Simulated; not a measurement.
Input (RI-MP2/def2-TZVPPD):
A basis named .json is the Basis Set Exchange file of that set.

Input:
```yaml
crystal:
  periodic: [false, false, false]
  atoms:
    - {symbol: Pb, position_ang: [-0.00000000, -0.00000000, -0.20489551]}
    - {symbol: F, position_ang: [0.00000000, 0.00000000, 1.86682576]}
basis:
  gaussian:
    orbitals: def2-TZVPPD.json
    fitting: {mean_field: def2-universal-jkfit, correlation: def2-TZVPPD-RIFIT.json}
total_charge: -1
magnetization: {spin_polarized: true, initial_magnetization: 2}
correlation: {method: mp2, electrons: outside_noble_gas}
```

Output:

```
Functional definition: HF
integrals: 0.03 GiB planned
328 factors; integrals over basis functions are off by at most 1.6e0 eV
292 factors; integrals over basis functions are off by at most 5.4e-1 eV
mean field: 0.17 GiB planned
mean field evaluation 1: about -7924.7357 eV, gradient 2.9e1 eV
mean field evaluation 2: about -7926.5509 eV, gradient 2.8e1 eV
mean field evaluation 4: about -7928.6186 eV, gradient 1.6e0 eV
mean field evaluation 8: about -7928.6772 eV, gradient 7.0e-4 eV
mean field -7928.67719044 eV, -291.3735124983 hartree, gradient 1.5e-6 eV, S^2 2.015120; 0 other end points of the search recorded, 0 dependent functions left out
10 core orbitals not correlated, not the lowest: weight in the atoms' cores, before any rotation towards them, 0.963 or more for the frozen orbitals, at most 0.026 for the correlated occupied ones
reference -7928.67719044 eV, -291.3735124983 hartree; 7, 5 occupied and 79, 81 virtual orbitals, 292 factors
second order -8.84052405 eV of doubles, -0.00000000 eV of singles
Total energy: -7937.51771449 eV, -291.6983957649 hartree
```

This state (charge -1, triplet) is run at the relaxed geometry of the species with charge 0 and multiplicity 2.
